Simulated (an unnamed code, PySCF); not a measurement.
Reaction R1 → P1, each structure at its B3LYP-D3(BJ)/def2-TZVP stationary point, reached from a drawn start; harmonic modes at that level show minima.
R1, CF6Si (SMILES FC(F)(F)[Si](F)(F)F) (charge 0, multiplicity 1):
```json
[
 {"atom": "F", "x (Å)": "1.5805", "y (Å)": "-0.2266", "z (Å)": "-1.0742"},
 {"atom": "C", "x (Å)": "0.9575", "y (Å)": "-0.0658", "z (Å)": "0.1118"},
 {"atom": "F", "x (Å)": "1.4619", "y (Å)": "1.0447", "z (Å)": "0.6887"},
 {"atom": "F", "x (Å)": "1.2899", "y (Å)": "-1.1157", "z (Å)": "0.8913"},
 {"atom": "Si", "x (Å)": "-0.9387", "y (Å)": "0.0645", "z (Å)": "-0.1096"},
 {"atom": "F", "x (Å)": "-1.2684", "y (Å)": "1.2993", "z (Å)": "-1.0223"},
 {"atom": "F", "x (Å)": "-1.4714", "y (Å)": "-1.2504", "z (Å)": "-0.7832"},
 {"atom": "F", "x (Å)": "-1.6113", "y (Å)": "0.2500", "z (Å)": "1.2973"}
]
```
P1, CF6Si (SMILES F[C]F.F[Si](F)(F)F) (charge 0, multiplicity 1):
```xyz
8

Si     0.811     0.811     0.812
F      1.724     1.715     1.719
F      1.746    -0.078    -0.078
F     -0.075     1.756    -0.072
F     -0.077    -0.075     1.753
C     -1.081    -1.067    -1.073
F     -1.299    -2.339    -0.928
F     -1.749    -0.723    -2.133
```

P less R. No zero-point or thermal terms. One arrangement of each flexible species, with no search for the lowest. No counterpoise correction.

Cores are frozen in the correlated methods.

Codes used: unnamed code (Gaussian orbitals); PySCF for the D3/D4 terms. No computed number here is a measurement.

Question: What is the computed reaction energy (MP2/aug-cc-pV(D+d)Z)?

Answer: 15.4 kcal/mol

Question: Predict the reaction energy from revPBE-D4/def2-TZVPPD.

Answer: 15.9 kcal/mol

Question: Estimate the reaction energy that B2PLYP/def2-TZVPPD returns for this input.

Answer: 10.3 kcal/mol

The unnamed code is an electronic-structure program.
